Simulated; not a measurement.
# Swapping H for Br on C: the HOMO–LUMO gap

On one C centre that keeps F, n of the H ligands are replaced by Br. The HOMO–LUMO gap y in eV at wB97M-V/def2-TZVPP. Shapes, held fixed at every level: PBE0-D4/def2-TZVP. Programs: an electronic-structure code.

| molecule | n | y (eV) |
| --- | --- | --- |
| CH3F | 0 | 15.42 |
| CH2BrF | 1 | ? |
| CHBr2F | 2 | 11.43 |
| CBr3F | 3 | 10.44 |

Question: Fit y = c + s·n to the known rows and predict CH2BrF.

Answer: 
1. Means of the 3 rows: n = 1.66667, y = 12.430.
2. Σ(Δn)² = 4.6667, Σ(Δn·Δy) = -7.97, so the slope is -7.97/4.6667 = -1.7078.
3. Intercept: 12.430 − (-1.7078) × 1.66667 = 15.276. The largest residual of the fit is 0.43.
4. CH2BrF: 15.276 + (-1.7078) × 1 = 13.57 eV.

The run gave 12.45 eV, so the prediction is off by +1.12 eV, more than the scatter of the fit. The step per swap changes from -2.97 to -0.99 eV along the series, so a line misses the bend. Other levels give for CH2BrF: PBE-D4/def2-TZVPP 5.75; PBE0-D4/def2-TZVPP 8.13; wB97X-V/def2-TZVPP 12.79 eV. Orbital gaps aren't excitation energies, and the LUMO depends on the basis. Relativity is left out for Br unless named.

Run times: 16 timed runs behind this (inputs of 5 atoms) took 0.55 to 13 s of wall time each (median 2.1 s), on 2 to 4 threads of Arm Neoverse V1 or Arm Neoverse V2 (where recorded). Some hosts were shared, and the program was a development build.
